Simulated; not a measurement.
Relaxation path of CH9NSi2 (drawn as CN([SiH3])[SiH3]). Level of theory: PBE0/def2-TZVP, restricted.

SMILES: CN([SiH3])[SiH3]
```xyz
13

Si    -1.5315     0.4154    -0.3512
C      0.1873    -1.1751     0.9399
Si     1.3394     0.8214    -0.4155
N     -0.0199     0.2371     0.6087
H     -1.7392     1.8315    -0.6904
H     -2.6751    -0.0577     0.4430
H     -1.4398    -0.3779    -1.5870
H      0.2565    -1.8097     0.0267
H      1.1195    -1.2935     1.5336
H     -0.6487    -1.5436     1.5732
H      2.6031     0.6887     0.3247
H      1.4169     0.0261    -1.6511
H      1.1314     2.2375    -0.7547
```
Charge 0, spin multiplicity 1.

Energy above the end point at the optimiser's evaluations (trial steps that it rejected included):

(evaluation, kcal/mol): (1, 8.29); (2, 4.78); (3, 2.22); (4, 0.74); (5, 0.23); (6, 0.10); (7, 0.07); (8, 0.02); (9, 0.01); (10, 0.00); (11, 0.00)

Distances along the way (Å):

```
evaluation  Si1–N4  Si3–N4  Si1–H7
----------  ------  ------  ------
1             1.80    1.80    1.47
3             1.73    1.73    1.51
5             1.73    1.73    1.49
7             1.73    1.73    1.50
9             1.73    1.73    1.49
11            1.73    1.73    1.49
```

Outcome: the intended bonds are there; minimum (Cs). Another start of this set ends 20.7 kcal/mol lower at this level (C[SiH2]N[SiH3]; C1).
